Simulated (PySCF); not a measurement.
Spin states of TlAt

Unrestricted PBE0; PySCF, scalar-relativistic core potentials, basis sets Tl cc-pVDZ-PP with ECP60, At cc-pVDZ-PP with ECP60. Outer shells of the fragments: Tl 5d10 6s2 6p1; At 5d10 6s2 6p5.

Followed along the bond (rough minima from three points):

| 2Ms+1 | unpaired | ⟨S²⟩ at the start | R at minimum (Å) | Te (eV) |
| --- | --- | --- | --- | --- |
| 1 | none | 0.00 | 2.95 | 0.00 |
| 3 | σ ↑, π ↑ | 2.01 | none in the scan | ≤ 3.30 |

Solutions found at the starting distance of 2.855 Å, counted from the lowest of them; the search is not exhaustive and high or unbound solutions are not listed, so other states can lie among these:

```tsv
2Ms+1	unpaired	term	E (eV)	⟨S²⟩	⟨Lz²⟩	μ (D)
1	none	¹Σ⁺	0.00	0.00	0.00	-3.83
3	σ ↑, π ↑	³Π	3.36	2.01	1.00	-0.03
1	σ ↑, π ↓	mixed	3.55	1.01	1.00	0.22
3	π ↑↑	mixed	3.89	2.00	2.01	2.84
3	π ↑↑	mixed	4.02	2.00	2.01	2.84
3	σ ↑↑	³Σ⁺	4.67	2.00	0.00	0.45
```

A term symbol is given only where ⟨S²⟩ and ⟨Lz²⟩ are close to those of a pure state; real π, δ and φ orbitals otherwise mix terms. A positive dipole means Tl(−)At(+).

Spin–orbit coupling is left out, which matters for elements this heavy, above all for dissociation energies. Counting both spins, an empty level lies below a filled one in some of these solutions, because spin and occupation are held.

The PySCF run behind this (2 atoms in its input) needed 5.8 s (wall time) on one thread (processor not recorded).
